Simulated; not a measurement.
`CC1=CCCCC1` + `NC[SiH2]N` → `CN[SiH2]CN` + `C1=CCCCC1`  (substitution at a C–C bond)

Calculated with an electronic-structure code (gas phase, PBE0-D4/def2-TZVP geometries, no zero-point term in ΔE). CBS: MP2 limit from def2 TZ/QZ plus the TZ coupled-cluster correction, frozen cores. Functionals use def2-TZVPP. B3LYP here is the variant with VWN-RPA as its local correlation; programs differ in this. One conformer a species, not always the lowest.

`CC1=CCCCC1`:

Cartesian coordinates in Å:
```
C -1.213 1.052 -1.898
C -0.533 0.465 -0.705
C -0.761 0.903 0.532
C -0.077 0.377 1.755
C 1.140 -0.469 1.411
C 0.820 -1.424 0.273
C 0.432 -0.653 -0.979
H -1.811 0.297 -2.421
H -0.480 1.424 -2.622
H -1.870 1.879 -1.623
H -1.487 1.700 0.678
H -0.790 -0.214 2.347
H 0.213 1.213 2.400
H 1.483 -1.017 2.294
H 1.962 0.188 1.106
H 1.669 -2.081 0.065
H -0.014 -2.071 0.572
H -0.008 -1.331 -1.721
H 1.328 -0.238 -1.462
```

`NC[SiH2]N`:

```xyz
12

N     1.389   -0.855   -0.311
C    -0.021   -1.102   -0.004
Si   -0.956    0.519   -0.173
N    -0.217    1.613    0.925
H     1.952   -1.680   -0.142
H     1.503   -0.618   -1.288
H    -0.101   -1.408    1.044
H    -0.492   -1.897   -0.603
H    -2.397    0.370    0.172
H    -0.896    0.924   -1.616
H     0.791    1.578    0.965
H    -0.555    2.556    1.031
```

`CN[SiH2]CN`:

```xyz
15

C     1.306    1.242    1.012
N     0.962   -0.164    0.952
Si   -0.638   -0.759    0.740
C    -1.095   -0.870   -1.083
N    -0.632    0.351   -1.740
H     1.369    1.625    2.038
H     2.263    1.442    0.518
H     0.546    1.827    0.490
H     1.635   -0.766    1.395
H    -1.621    0.143    1.407
H    -0.691   -2.115    1.357
H    -2.188   -0.919   -1.148
H    -0.710   -1.802   -1.526
H    -0.884    0.362   -2.721
H     0.378    0.402   -1.692
```

`C1=CCCCC1`:

```xyz
16

C     0.737   -0.724    1.147
C     1.453    0.181    0.487
C     0.923    0.970   -0.669
C    -0.379    0.390   -1.204
C    -1.320    0.031   -0.064
C    -0.696   -1.026    0.838
H     1.199   -1.278    1.959
H     2.481    0.366    0.786
H     1.677    1.008   -1.463
H     0.773    2.013   -0.360
H    -0.855    1.095   -1.891
H    -0.159   -0.515   -1.783
H    -2.281   -0.319   -0.449
H    -1.525    0.932    0.527
H    -0.766   -2.015    0.366
H    -1.262   -1.109    1.773
```

| level | ΔE (kcal/mol) | difference from CCSD(T)/CBS |
| --- | --- | --- |
| PBE-D4 | 13.3 | -0.5 |
| r2SCAN-D4 | 14.1 | 0.3 |
| PBE0-D4 | 13.6 | -0.2 |
| B3LYP-D4 | 12.7 | -1.1 |
| ωB97X-V | 13.0 | -0.8 |
| ωB97M-V | 13.5 | -0.3 |
| B2PLYP | 13.3 | -0.5 |
| PBE | 13.3 | -0.5 |
| r2SCAN | 14.0 | 0.2 |
| PBE0 | 13.5 | -0.3 |
| B3LYP | 12.6 | -1.2 |
| HF/def2-TZVPP | 12.1 | -1.7 |
| MP2/def2-TZVPP | 14.8 | 1.0 |
| SCS-MP2/def2-TZVPP | 13.7 | -0.1 |
| CCSD/def2-TZVPP | 13.4 | -0.4 |
| CCSD(T)/def2-TZVPP | 13.6 | -0.2 |
| HF/def2-QZVPP | 12.1 | -1.7 |
| MP2/def2-QZVPP | 14.8 | 1.0 |
| SCS-MP2/def2-QZVPP | 13.8 | 0.0 |
| HF/CBS(def2) | 12.1 | -1.7 |
| MP2/CBS(def2) | 14.9 | 1.1 |
| CCSD/CBS(def2) | 13.5 | -0.3 |
| CCSD(T)/CBS | 13.8 | 0 |

Largest T1 diagnostic among the species: 0.010.

In def2-TZVPP, CCSD(T) changes the Hartree–Fock value by +1.5 kcal/mol (the triples alone add +0.2 kcal/mol) and MP2 changes it by +2.6 kcal/mol.

CCSD(T)/CBS has its own doubt, a few kJ/mol and more with outer-core shells, so smaller differences from it don't rank the levels.

Wall-clock times of runs on species here (12 to 19 atoms): PBE-D4/def2-TZVPP single point (4 runs), 1.9 to 17 s each on 2 to 4 threads, plus one NVIDIA H100 GPU for 2 of the runs; r2SCAN-D4/def2-TZVPP single point (4 runs), 3.2 to 12 s each on 2 to 4 threads, plus one NVIDIA H100 GPU for 2 of the runs; wB97X-V/def2-TZVPP single point (4 runs), 5.5 to 14 s each on 2 to 4 threads, plus one NVIDIA H100 GPU for 2 of the runs; wB97M-V/def2-TZVPP single point (4 runs), 8 to 19 s each on 2 to 4 threads, plus one NVIDIA H100 GPU for 2 of the runs; MP2/def2-QZVPP single point (4 runs), 11 to 44 s each on 2 to 4 threads, plus one NVIDIA H100 GPU for 2 of the runs; PBE0-D4/def2-TZVP vibrational analysis, 3.4 min on one NVIDIA H100 GPU, with 2 threads. They ran on various AMD EPYC and Arm Neoverse processors. The hosts and some GPUs were shared with other jobs. The program was a development build.
